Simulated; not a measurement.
Level of theory: PBE-D3(BJ)/def2-SVP. Isolated molecules, 0 K electronic values unless said otherwise.  In the def2 sets, heavy atoms carry core potentials.

Reference species: In15N15H36 rod of 6 cages (neutral, multiplicity 1).

The LUMO is -3.16 eV and the vertical ionisation energy (Delta-SCF) is 6.40 eV. The HOMO–LUMO gap is 1.57 eV.

After one change: the LUMO drops by 0.51 eV; the vertical ionisation energy (Delta-SCF) falls by 0.55 eV; the HOMO–LUMO gap drops by 0.95 eV.

### Question
What was changed between the two runs? The new species is one of these.
(A) In7N7H20 rod of 2 cages
(B) In23N23H52 rod of 10 cages
(C) In11N11H28 rod of 4 cages
(D) In19N19H44 rod of 8 cages

### Answer
B, In23N23H52 rod of 10 cages
